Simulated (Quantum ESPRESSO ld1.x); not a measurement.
Species: the californium ion Cf3+. Configuration: [Rn] 5f8 7s1 (not the ground configuration).

Method: scalar-relativistic Kohn-Sham, LDA (Slater exchange, Perdew-Zunger correlation), spin-unpolarised, spherical densities, point nucleus; computed with ld1.x of Quantum ESPRESSO 7.5.

Energy parts (hartree):
total: -32927.682
kinetic: 39983.368
electron-nucleus: -84410.253
Hartree: 12012.231
exchange-correlation: -513.027

Orbitals (lengths in bohr, moments of r in powers of bohr):
orbital,occ.,eigenvalue (hartree),<1/r>,<r^4>,<r>,<r^2>
1s,2,-4989.63,138.9,1.381e-07,0.01237,0.0002172
2s,2,-957.376,32.73,0.00001831,0.05192,0.003219
2p,6,-775.399,26.20,0.00001796,0.04937,0.002993
3s,2,-247.548,11.97,0.0006450,0.1342,0.02066
3p,6,-197.840,10.16,0.0008133,0.1401,0.02280
3d,10,-159.156,9.353,0.0006334,0.1279,0.01909
4s,2,-66.3337,5.242,0.01263,0.2888,0.09408
4p,6,-50.1575,4.518,0.01822,0.3142,0.1121
4d,10,-35.4429,4.079,0.02245,0.3249,0.1213
4f,14,-20.3633,3.742,0.02336,0.3156,0.1159
5s,2,-16.2063,2.420,0.2083,0.5879,0.3863
5p,6,-11.0335,2.061,0.3515,0.6657,0.4974
5d,10,-6.02946,1.731,0.6750,0.7693,0.6715
6s,2,-3.34337,1.047,4.598,1.270,1.799
6p,6,-2.07388,0.8283,10.95,1.563,2.738
5f,8,-1.45618,1.211,3.812,1.086,1.411
7s,1,-0.96783,0.4379,120.1,2.895,9.286

The highest occupied level is 7s at -26.336 eV. Summed over all electrons, <r^2> = 55.16 bohr^2, which gives a Langevin (diamagnetic) susceptibility term of -43.7 x 10^-6 cm^3/mol. The density falls to 0.001 e/bohr^3 at r = 3.97 bohr.

The calculation behind this took 0.8 s of wall time on one thread (processor not recorded).
